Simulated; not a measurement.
One elementary step

Start structure (SiAsH7O, closed shell), relaxed at PBE0-D4/def2-TZVP:

Si1  (-1.487, 0.558, 0.598)
H2  (2.542, 1.601, -0.159)
H3  (-2.555, 0.499, -0.442)
H4  (-1.933, -0.240, 1.777)
O5  (-0.439, 1.674, 0.677)
H6  (1.304, -1.339, 0.428)
As7  (0.076, -1.199, -0.425)
H8  (1.838, 1.725, 0.074)
H9  (-0.067, -2.639, -0.866)
H10  (0.720, -0.640, -1.662)
(Å)

The step: SiAsH₅O ([O][SiH2][AsH3]) + H₂ → SiAsH₅O ([OH][SiH2][AsH2]) + H₂; bonds formed: H2–H6, O5–H8; bonds broken: H2–H8, H6–As7. Basis: def2-TZVPP and def2-QZVPP; cores frozen in the correlated methods. Filled d shells of the heavier atoms are correlated. The def2 sets are not built for correlating such inner shells, so the correlated values are less sure here. Extrapolation: Hartree–Fock as exp(−7.88 √X), correlation as X^−2.97. Energies below are by CCSD(T) at an estimated basis limit (MP2 extrapolated from triple and quadruple zeta, plus CCSD(T) − MP2 in triple zeta).

Problem. What are the electronic barrier and the energy of the step, from the start structure to the end structure? (To be estimated.)

Solution. The calculation gives: Barrier 25.99 kcal/mol; step energy -41.73 kcal/mol (downhill); reverse barrier, their difference, 67.72 kcal/mol. Barrier and step energy count from the start structure, the reverse barrier from the end structure.

The saddle point: One imaginary mode of 1476i cm⁻¹.
```tsv
pair	start (Å)	saddle (Å)	end (Å)
H2–H6	3.24	1.23	0.75
O5–H8	2.36	1.35	0.96
H2–H8	0.75	0.93	2.31
H6–As7	1.50	1.65	3.55
```

Zero-point energy (harmonic, PBE0-D4): ZPE is 35.65 kcal/mol at the start and 36.10 kcal/mol at the saddle, so the barrier goes from 25.99 to 26.44 kcal/mol.

The T1 diagnostic stays at or below 0.016.

Labels in which every atom is bracketed show which atoms are joined, not bond orders.

For scale, one of the runs: CCSD(T)/def2-TZVPP, 219 basis functions, launched by `dft run in.yaml --threads 4 --pin off --events-out ev --progress --plain --max-ram 9574MiB`. Hardware: 4 CPU threads of an Arm Neoverse V1, shared host. Wall time 87 s; peak host memory 3.2 GiB.
